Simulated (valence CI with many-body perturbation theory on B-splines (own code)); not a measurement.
Cf⁷⁵⁺ in three bases

Computed by configuration interaction combined with many-body perturbation theory (CI+MBPT): five valence electrons over a frozen Dirac-Fock core [Ar], a basis of 7 s, 7 p, 8 d, 6 f, 4 g, 1 h functions for each j, with the one-electron correlation potential Σ1, the two-electron term Σ2, the three-electron term Σ3, Breit, model QED; selected CI, second order for the rest, scaled by the run's own slope (own B-spline code, finite nucleus).

The last digits are not significant, and no measured levels were compared; by estimate large intervals hold to a few tenths of a per cent, small ones and those within an open d or f shell to about a per cent. The list stops below the first excitations out of the core. Only levels of the ground parity were solved; by the run's estimate the other parity begins above the list, which can be wrong where configurations are misplaced.

The reference run has the lowest level (3d3/2^4 3d5/2) J=5/2 and an ionisation energy of 9663.40 eV. Its largest variational space holds 20000 state functions.

Levels are named by their leading jj configuration (3d3/2^4 stands for four electrons in 3d with j = 3/2), which in mixed levels can hold well under half, so a name can repeat and another be missing. Letters in brackets count levels of one name in rising energy.

Changed runs:
A. basis 6 s, 6 p, 5 d, 5 f, 1 g
B. basis 5 s, 5 p, 4 d, 4 f

Excitation energies of the reference run in cm⁻¹, and shifts in cm⁻¹:

| Level | Reference | A | B |
| --- | --- | --- | --- |
| (3d3/2^3 3d5/2^2) J=5/2 [a] | 2015690 | -279 | -629 |
| (3d3/2^3 3d5/2^2) J=11/2 | 2130740 | +45 | +209 |
| (3d3/2^3 3d5/2^2) J=7/2 [a] | 2132930 | -86 | +125 |
| (3d3/2^3 3d5/2^2) J=3/2 [a] | 2168150 | -135 | +36 |
| (3d3/2^3 3d5/2^2) J=9/2 | 2212130 | +6.3 | +624 |
| (3d3/2^3 3d5/2^2) J=5/2 [b] | 2268500 | +29 | +958 |
| (3d3/2^3 3d5/2^2) J=7/2 [b] | 2313210 | +61 | +997 |
| (3d3/2^3 3d5/2^2) J=1/2 | 2342270 | -14 | +1069 |
| (3d3/2^3 3d5/2^2) J=3/2 [b] | 2554590 | +152 | +1593 |
| Ionisation energy (eV) | 9663.40 | -0.10 | -0.21 |

Run times: 3 timed runs behind this needed 14 to 27 s of wall time each, on one thread of Arm Neoverse V2. The hosts were shared with other jobs, which can slow a run.
